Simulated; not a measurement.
Reactions of C$_{4}$N$_{2}$, SMILES `N#CC#CC#N`.

Isolated molecules relaxed with PBE0-D4/def2-TZVP; ΔE leaves out vibrations. CBS: MP2 limit from def2 TZ/QZ plus the TZ coupled-cluster correction, frozen cores. This one scheme is used for every species. DFT in def2-TZVPP. For Ge outer-core shells are correlated without core-valence functions, which leaves a few kJ/mol of doubt a bond. Scalar relativity is left out up to krypton. Each species was taken in one conformer, which may not be the lowest.

```json
{"reaction": "`N#CC#CC#N` + `CCO` → `CCOC#N` + `C#CC#N`", "B2PLYP (eV)": "0.52", "CCSD(T)/def2-SVP (eV)": "0.42", "CCSD(T)/CBS(def2) (eV)": "0.46"}
{"reaction": "`N#CC#CC#N` + `N#[C][GeH]([C]#N)[C]#N` → `N#[C][Ge]([C]#N)([C]#N)[C]#N` + `C#CC#N`", "B2PLYP (eV)": "0.07", "CCSD(T)/def2-SVP (eV)": "0.01", "CCSD(T)/CBS(def2) (eV)": "-0.08"}
{"reaction": "`N#CC#CC#N` + H₂O → `N#CO` + `C#CC#N`", "B2PLYP (eV)": "0.74", "CCSD(T)/def2-SVP (eV)": "0.56", "CCSD(T)/CBS(def2) (eV)": "0.73"}
{"reaction": "`N#CC#CC#N` + `O=CO` → `N#COC=O` + `C#CC#N`", "B2PLYP (eV)": "1.14", "CCSD(T)/def2-SVP (eV)": "1.02", "CCSD(T)/CBS(def2) (eV)": "1.06"}
```

Largest T1 diagnostic: 0.017, for `N#COC=O`.

Wall-clock times of runs on species here: PBE0-D4/def2-TZVP vibrational analysis (10 runs), 0.8 s to 2.7 min each. They ran on 2 to 4 threads of various AMD EPYC and Arm Neoverse processors (where recorded), plus one NVIDIA H100 GPU for one of the runs. Some shared hosts and GPUs; development build.
